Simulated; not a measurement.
Values are calculated unless marked as measured or tabulated.
All-electron atom: the tin ion Sn4+ in [Kr] 4d9 5s1 (not the ground configuration). Code: a radial shooting solver on a logarithmic mesh with Libxc functionals. Model: Dirac Kohn-Sham, LDA (Slater exchange, Perdew-Wang correlation), spin-unpolarised, spherical densities, point nucleus; open shells fill j = l - 1/2 first.

Normalised radial functions P(r) = r R(r) (large component), r in bohr:

```
   r/bohr * 4d3/2, o 4d5/2, + 5s1/2 (the largest magnitude, 1.07, reaches the edge; | marks zero, & curves that meet)
  0.00463                             & +
 0.005305                             & +
 0.006078                             & +
 0.007019                             &  +
 0.008042                             &  +
 0.009213                             &  +
  0.01064                             &  +
  0.01219                             &  +
  0.01397                             &  +
  0.01613                             &  +
  0.01848                             &  +
  0.02117                             &  +
  0.02445                             & +
  0.02801                             |&+
  0.03209                             |&
  0.03706                             +&
  0.04246                            +|o*
  0.04865                           + | &
  0.05618                          +  |  &
  0.06437                         +   |   &
  0.07375                        +    |    &
  0.08517                        +    |     &
  0.09758                        +    |      o*
   0.1118                         +   |        &
   0.1291                           + |          &
   0.1479                             +           o*
   0.1695                             |  +          &
   0.1957                             |    +        &
   0.2242                             |      +      &
   0.2569                             |      +    *o
   0.2967                             |     +  *o
   0.3399                             |   +&
   0.3894                             &
   0.4497                      & +    |
   0.5152                &   +        |
   0.5903          &       +          |
   0.6817     *o           +          |
    0.781   &                 +       |
   0.8948  &                      +   |
    1.033   &                         |  +
    1.184      &                      |         +
    1.356          &                  |               +
    1.567              &              |                   +
    1.795                  o*         |                    +
    2.056                      &      |                   +
    2.375                         &   |                +
    2.721                           & |            +
    3.117                            &|        +
      3.6                             &    +
    4.124                             &  +
    4.725                             &+
    5.457                             &
    6.252                             &
```

4d3/2: eigenvalue -73.941 eV, 1 radial node at r = 0.385 bohr, <r> = 1.04 bohr, 90 % of the charge inside 1.60 bohr. 4d5/2: eigenvalue -72.803 eV, 1 radial node at r = 0.389 bohr, <r> = 1.05 bohr, 90 % of the charge inside 1.61 bohr. 5s1/2: eigenvalue -49.172 eV, 4 radial nodes at r = 0.0363, 0.144, 0.389, 0.968 bohr, <r> = 1.98 bohr, 90 % of the charge inside 2.83 bohr.

Run time: the run behind this took 0.13 s of wall time on one thread (processor not recorded).
